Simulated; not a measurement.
Reactions of `[SiH3]N[SiH2]Cl`.

Calculated with an electronic-structure code (gas phase, PBE0-D4/def2-TZVP geometries, no zero-point term in ΔE). CBS: MP2 limit from def2 TZ/QZ plus the TZ coupled-cluster correction, frozen cores. This one scheme is used for every species, atoms too. Open shells (•) are unrestricted, without spin–orbit coupling. Spin–orbit coupling would lower the free atoms: a little for F. One conformer a species, not always the lowest.

(1) Order these by ΔE at CCSD(T)/CBS, lowest first. (An estimate is asked.)
A. `[SiH3]N[SiH2]Cl` + `BN[SiH3]` → `BN([SiH3])[SiH2]Cl` + `N[SiH3]`
B. `[SiH3]N[SiH2]Cl` + H₂S → `[SiH3]N[SiH2]S` + HCl
C. `[SiH3]N[SiH2]Cl` + `C[SiH2]N` → `N[SiH2]C[SiH2]Cl` + `N[SiH3]`
D. `[SiH3]N[SiH2]Cl` + F• → `[SiH2]N[SiH2]Cl`• + H–F
E. `[SiH3]N[SiH2]Cl` + CH₄ → `C[SiH2]N[SiH3]` + HCl
F. `[SiH3]N[SiH2]Cl` + `CCN` → `CCN[SiH2]Cl` + `N[SiH3]`

Largest T1 diagnostic: 0.013, for `[SiH2]N[SiH2]Cl`•.

Answers

(1) D (-45.2 kcal/mol), F (+1.2 kcal/mol), A (+4.7 kcal/mol), B (+10.2 kcal/mol), C (+14.5 kcal/mol), E (+27.3 kcal/mol).

Wall times of runs on species here: PBE0-D4/def2-TZVP vibrational analysis (13 runs), 1.2 s to 3 min each. They ran on 2 to 4 threads of various Arm Neoverse and Intel Xeon processors (where recorded). Some shared hosts; development build.
